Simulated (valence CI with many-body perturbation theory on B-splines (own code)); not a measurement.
Fe XIII: what the settings do

Computed by relativistic CI+MBPT: four valence electrons over a frozen Dirac-Fock core [Ne], radial functions for each j: 6 s, 6 p, 5 d, 3 f, 1 g, with the one-electron correlation potential Σ1, the two-electron term Σ2, the three-electron term Σ3, Breit, model QED; selected CI, second order for the rest, scaled by the run's own slope (own B-spline code, finite nucleus).

No measured levels were compared; by estimate levels of excited configurations hold to 0.05 to 0.15 % of their energy, terms of the ground configuration to about 0.5 %.

The reference run has the lowest level 3s²3p² ³P_0 and an ionisation energy of 359.715 eV. Its largest variational space holds 10002 state functions.

Names give the largest LS component (configuration and term), which can be under half, so a name can repeat, a term be missing and a line seem to break the LS rules; names also repeat where a configuration has a term twice.

Changed runs:
A. lowest core n in screening and Σ2 1 → 4; factor on the speed of light 1 → 10; QED terms on → off
B. shift of the energy in Σ1 (hartree) 0 → -4.267; Davidson tolerance 2e-05 → 0.0003
C. orbitals per symmetry with explicit Σ2 and valence Breit (the others get mean screening factors) 5 → 1
D. start configuration 3s2 3p2 → 3s2 3p3 (bad on purpose)

Excitation energies of the reference run in cm⁻¹, and shifts in cm⁻¹:

| Level | Reference | B | C |
| --- | --- | --- | --- |
| 3s²3p² ³P_1 | 9289 | -5.9 | +1.8 |
| 3s²3p² ³P_2 | 18583 | -10 | +2.8 |
| 3s²3p² ¹D_2 | 48336 | -15 | +5.8 |
| 3s²3p² ¹S_0 | 91984 | -18 | +15 |
| 3s3p³ ⁵S°_2 | 214172 | +18 | -11 |
| 3s3p³ ³D°_1 | 287201 | +10 | -10 |
| 3s3p³ ³D°_2 | 287356 | +10 | -11 |
| 3s3p³ ³D°_3 | 290194 | +8.0 | -11 |
| 3s3p³ ³P°_0 | 329126 | +4.8 | -8.2 |
| 3s3p³ ³P°_1 | 329847 | +4.1 | -8.1 |
| 3s3p³ ³P°_2 | 330474 | +3.4 | -9.3 |
| 3s3p³ ¹D°_2 | 362510 | -1.0 | -22 |
| Ionisation energy (eV) | 359.715 | -0.064 | +0.006 |

Run A: It gave no result: the setting left no core shell for the response of the core. The program said: "need at least one array to concatenate".

Run D: It gave no result: the electrons of core and valence do not add up to the charge. The program said: "core and valence hold 15 electrons, the ion has 14".

Run times: 4 of the runs behind this (1 unconverged or failed) lasted 9.2 to 14 s of wall time each, on one thread of Arm Neoverse V2. The hosts were shared, so the times are rough.
